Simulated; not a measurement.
`C[C](=O)[GaH][SiH3]` + `[OH][SbH2]` → `[SiH3][GaH][O][SbH2]` + `CC=O`  (ligand exchange at a Ga–C bond)

Gas-phase electronic energies from the program, PBE0-D4/def2-TZVP geometries. CCSD(T)/CBS adds triple-zeta CCSD(T) − MP2 to the extrapolated MP2 energy (def2 sets, frozen cores). This one scheme is used for every species. DFT in def2-TZVPP. def2 core potentials past Kr. For Ga, Sb outer-core shells are correlated without core-valence functions, which leaves a few kJ/mol of doubt a bond. Scalar relativity is left out up to krypton. One conformer a species, not always the lowest.

```
             level  ΔE (kJ/mol)
          BHLYP-D4       -109.6
              BLYP        -86.6
     HF/def2-QZVPP       -115.2
SCS-MP2/def2-QZVPP       -107.0
```

Q: What does CCSD(T)/CBS give? (Best estimate.)

A: the program gave: -98.5 kJ/mol. The listed levels differ from it by -11.1, 11.9, -16.7, -8.5 kJ/mol.

Largest T1 diagnostic among the species: 0.017.

From r2SCAN to r2SCAN0 (25 % exact exchange), in def2-TZVPP and without D4, ΔE moves by −4.9 kJ/mol. The D4 term adds −5.7 kJ/mol with B3LYP and −3.1 kJ/mol with PBE0; it sums over pairs of atoms, weighted by their polarisabilities, and B3LYP, whose exchange is more repulsive, gets the larger term. Leaving LDA and LC-ωPBE aside and taking each functional with its dispersion term where it has one, the values, not all of them listed here, spread over 24.8 kJ/mol, from BHLYP-D4 to PBE-D4.

CCSD(T)/CBS has its own doubt, a few kJ/mol and more with outer-core shells, so smaller differences from it don't rank the levels.

B3LYP here is the variant with VWN-RPA as its local correlation; programs differ in this.

Wall-clock times of runs on species here (5 to 12 atoms): PBE-D4/def2-TZVPP single point (4 runs), 0.8 to 5.5 s each; PBE0-D4/def2-TZVPP single point (4 runs), 0.75 to 7.5 s each; PBE0-D4/def2-TZVP relaxation (4 runs), 8.5 s to 3.7 min each; CCSD(T)/def2-TZVPP single point (4 runs), 8.5 s to 6.4 min each. They ran on 2 to 4 threads of Arm Neoverse V1 or Arm Neoverse V2. The hosts were shared with other jobs. The program was a development build.
